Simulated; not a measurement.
Two isomers of CH6BClSSi: A = `S[SiH2]BCCl`, B = `CS[SiH2]BCl`.

Calculated with an electronic-structure code (gas phase, PBE0-D4/def2-TZVP geometries, no zero-point term in ΔE). CCSD(T)/CBS is the MP2 limit (def2-TZVPP, def2-QZVPP) plus CCSD(T) − MP2 in def2-TZVPP, frozen cores. DFT in def2-TZVPP. B3LYP here is the variant with VWN-RPA as its local correlation; programs differ in this. Each species was taken in one conformer, which may not be the lowest. Close contacts that the SMILES don't draw, and that count in the energies: Cl···B 2.14 Å in `S[SiH2]BCCl`.

Which isomer does CCSD(T)/CBS put lower? Give the gap. (Estimate.)

The calculation gave: B, by 87.4 kJ/mol.

Give E(B) − E(A) in kJ/mol with B3LYP, MP2/def2-TZVPP, PBE0-D4, CCSD(T)/def2-TZVPP, B2PLYP, PBE-D4, CCSD/def2-TZVPP. (Best estimate.)

The calculation gave: B3LYP -92.8, MP2/def2-TZVPP -86.4, PBE0-D4 -83.6, CCSD(T)/def2-TZVPP -86.8, B2PLYP -91.2, PBE-D4 -80.6, CCSD/def2-TZVPP -90.2. None reverses the order clearly.

Largest T1 diagnostic: 0.012.

In def2-TZVPP, CCSD(T) changes the Hartree–Fock value by +21.9 kJ/mol (the triples alone add +3.4 kJ/mol) and MP2 changes it by +22.3 kJ/mol.

Wall times of runs on species here (11 atoms): PBE-D4/def2-TZVPP single point (2 runs), 3.1 to 3.4 s each; CCSD(T)/def2-TZVPP single point (2 runs), 3 to 3.3 min each. They ran on 4 threads of Arm Neoverse V1. The hosts were shared with other jobs. The program was a development build.
